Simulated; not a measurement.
System: BeF₂, charge 1, doublet. BeF2+ (parent SMILES [F][Be][F], doublet).
B3LYP-D3(BJ)/def2-TZVP minimum from the program:
```
Be
F 1 1.4390
F 1 1.4390 2 180.00
```
Charge +1, spin multiplicity 2.

Total energies in def2-TZVPP, 15 correlated electrons, 3 frozen orbitals. Radicals and triplets start from unrestricted determinants; spin-orbit coupling is neglected. Correlated methods leave the cores frozen. No relativity. The UHF reference of BeF2+ (parent SMILES [F][Be][F], doublet) is spin-contaminated (<S^2> up to 0.11 over the pure value in the sets run). The determinant of BeF2+ (parent SMILES [F][Be][F], doublet) is a saddle point of the SCF energy; a lower one exists, which strains HF and MP2. The spin of BeF2+ (parent SMILES [F][Be][F], doublet) was assumed, and the determinant used gives a lower CCSD(T) energy than the lower-lying HF minimum does, so the HF row isn't the lowest UHF energy.

```tsv
method	program	energy (Eh)	minus CCSDT(Q) (mEh)
HF	unnamed code	-213.21827	547.40
MP2	unnamed code	-213.73197	33.70
CCSD	unnamed code	-213.74580	19.86
CCSD(T)	unnamed code	-213.76254	3.12
CCSDT(Q)	unnamed code	-213.76566	0.00
```

Rough core times of the program's runs on a shared machine: CCSD(T) 90 s, CCSDT(Q) 40 min.
